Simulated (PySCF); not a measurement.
Isomers of [C6H14P]+ and their computed core-level spectra.

Theory: PySCF 2.14.0, delta-SCF UKS SCAN, pcX-2 on the ionised atom, pcseg-1 elsewhere, spin-free X2C. Geometries: PBE0-D3(BJ)/def2-SVP; isolated species, one conformer each.

Line lists (1s up to Mg, 2p3/2 beyond; areas count atoms within a level, one atom standing for each set equivalent by bonding):
1. C 1s: 294.85 (area 3), 295.51 (area 1), 295.70 (area 1), 295.75 (area 1) eV; P 2p3/2: 143.08 eV
2. C 1s: 294.28 (area 1), 294.95 (area 1), 295.04 (area 1), 295.77 (area 1), 295.90 (area 1), 296.02 (area 1) eV; P 2p3/2: 142.60 eV
3. C 1s: 294.34 (area 1), 294.75 (area 2), 295.36 (area 1), 295.77 (area 2) eV; P 2p3/2: 142.91 eV

Structures:
A. `CC[C@@H]1[C@H](C)[P@H+]1C`
B. `C=C[PH2+]C(C)(C)C`
C. `C[PH+](C)C1CCC1`

Which list belongs to which compound?

- 1 = B: no other candidate has these counts of sites. C 1s: 294.85 methyl carbon (×3), 295.51 terminal =CH2 carbon, 295.70 alkene CH carbon, 295.75 sp3 carbon bound to phosphorus; P 2p3/2: 143.08 phosphonium phosphorus.
- 2 = A: no other candidate has these counts of sites. C 1s: 294.28 methyl carbon, 294.95 chain CH2 carbon, 295.04 methyl carbon, 295.77 sp3 carbon bound to phosphorus, 295.90 sp3 carbon bound to phosphorus, 296.02 sp3 carbon bound to phosphorus; P 2p3/2: 142.60 phosphonium phosphorus.
- 3 = C: no other candidate has these counts of sites. C 1s: 294.34 four-membered-ring carbon, 294.75 four-membered-ring carbon (×2), 295.36 sp3 carbon bound to phosphorus, 295.77 sp3 carbon bound to phosphorus (×2); P 2p3/2: 142.91 phosphonium phosphorus.

The 2p values aren't plain energy differences: one relaxed spin-free 2p hole is combined with a matrix within the shell (ground-state 2p orbital-energy differences and spin–orbit coupling). 2p3/2, the mean of its two sublevels, lies a third of the splitting below the shell's mean and 2p1/2 two thirds above it; the statistical areas are 2:1.

Cost: 3 timed runs behind this (inputs of 21 atoms) took 1.8 to 3.1 min of wall time each, on one thread of various Arm Neoverse and Intel Xeon processors. The hosts were shared with other jobs.
